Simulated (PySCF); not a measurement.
PBE against PBE0 for molecules with a metal or metalloid centre: dipole moment.

Values in D, from PySCF. Where two bases are given, the first is that of PBE. PBE0 is a level with its own limits.

```tsv
system	basis	PBE	PBE0	PBE − PBE0
Si(Cl)(I)(OH)2 singlet	def2-TZVP	1.92	1.98	-0.06
Be(iPr)(SeH) singlet	def2-TZVP	0.89	1.00	-0.11
Al(H)(OH)2(HOMe) singlet	def2-TZVP	2.04	2.05	-0.01
CB(C)C[CH2][Al]([OH])[OH] singlet	def2-SVP	0.90	0.91	-0.01
Ga(Me)2(OAc) singlet	def2-TZVP	0.37	0.41	-0.03
B(H)2(Me)(OH2) singlet	def2-TZVP	4.09	4.11	-0.03
Ge(F)2(SH)2 singlet	def2-TZVP	1.03	1.11	-0.08
Al(H)(F)(Cl) singlet	def2-TZVP	1.22	1.31	-0.09
In(F)2(Et) singlet	def2-TZVP	4.87	5.01	-0.13
Ge(H)(Et)(NH2)2 singlet	def2-TZVP	0.74	0.80	-0.06
Sn(H)(NH2)2(NMe2) singlet	def2-SVP	1.85	2.04	-0.18
Cd(NH2)(GeH3) singlet	def2-TZVP	1.03	1.06	-0.03
Ga(Cl)(Br)(Et) singlet	def2-TZVP	2.89	2.94	-0.05
In(H)2(I) singlet	def2-TZVP	2.18	2.39	-0.20
Ge(Br)(OH)2(NH2) singlet	def2-TZVP	1.58	1.56	0.02
Ga(H)(NH2)(NMe2) singlet	def2-TZVP	0.83	0.74	0.09
Ga(Me)(Vi)(NMe2) singlet	def2-SVP	0.42	0.25	0.17
Sn(Vi)2(OH)(NH2) singlet	def2-TZVP	2.03	2.19	-0.16
Si(F)2(OH)(SeH) singlet	def2-TZVP	2.56	2.69	-0.12
Al(H)(Vi)(OMe) singlet	def2-TZVP	0.02	0.12	-0.10
Zn(Cl)(OSiH3) singlet	def2-TZVP	0.14	0.20	-0.06
[OH][Al]([OH])[S][Si](O)(O)O singlet	def2-TZVP	2.72	2.75	-0.03
N[SiH2]c1cc[c]([GeH3])cc1 singlet	def2-SVP	1.18	1.14	0.04
B(Cl)(F)(nBu) singlet	def2-TZVP	1.51	1.61	-0.10
```

The mean difference from PBE0 is -0.06 D (median -0.06) and the mean absolute one 0.08 D (median 0.07); PBE lies above in 4 and below in 20 of 24 cases. It is closest for CB(C)C[CH2][Al]([OH])[OH] singlet (-0.01), Al(H)(OH)2(HOMe) singlet (-0.01), Ge(Br)(OH)2(NH2) singlet (0.02) and furthest off for In(H)2(I) singlet (-0.20), Sn(H)(NH2)2(NMe2) singlet (-0.18), Ga(Me)(Vi)(NMe2) singlet (0.17).
